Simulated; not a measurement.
Mo III, 40 electrons, occupied as [Kr] 4d4.

All-electron calculation, scalar-relativistic Kohn-Sham, AM05, spin-unpolarised, spherical densities, point nucleus. Program: a radial shooting solver on a logarithmic mesh with Libxc functionals.

Energy parts (eV):
| part | energy |
|---|---|
| total | -110037.254 |
| kinetic | 113433.128 |
| electron-nucleus | -264575.916 |
| Hartree | 44341.635 |
| exchange-correlation | -3236.102 |

Orbitals (lengths in bohr, moments of r in powers of bohr):
| orbital | occ. | eigenvalue (eV) | <r^4> | <r^2> |
|---|---|---|---|---|
| 1s | 2 | -19815.62 | 7.230e-06 | 0.001672 |
| 2s | 2 | -2815.220 | 0.001340 | 0.02790 |
| 2p | 6 | -2519.849 | 0.0009592 | 0.02195 |
| 3s | 2 | -494.0810 | 0.06917 | 0.2113 |
| 3p | 6 | -397.3165 | 0.07632 | 0.2162 |
| 3d | 10 | -239.6216 | 0.08358 | 0.2075 |
| 4s | 2 | -82.6242 | 2.887 | 1.381 |
| 4p | 6 | -56.6746 | 4.710 | 1.725 |
| 4d | 4 | -20.7964 | 23.27 | 3.534 |

The highest occupied level is 4d at -20.796 eV. For comparison, the ionisation energy in NIST's Atomic Spectra Database is 27.1 eV (semi-empirical). In exact Kohn-Sham theory the highest level is minus the ionisation energy, but local and semilocal functionals leave it too shallow, through self-interaction and a potential that decays too fast; potentials with the right tail come closer. Summed over all electrons, <r^2> = 31.23 bohr^2, which gives a Langevin (diamagnetic) susceptibility term of -24.7 x 10^-6 cm^3/mol. The density falls to 0.001 e/bohr^3 at r = 3.60 bohr.

Beside tabulated values, note that spin-unpolarised runs miss the spin-polarisation part of the exchange energy of open shells.

Run time: the calculation behind this took 0.14 s on one thread (processor not recorded).
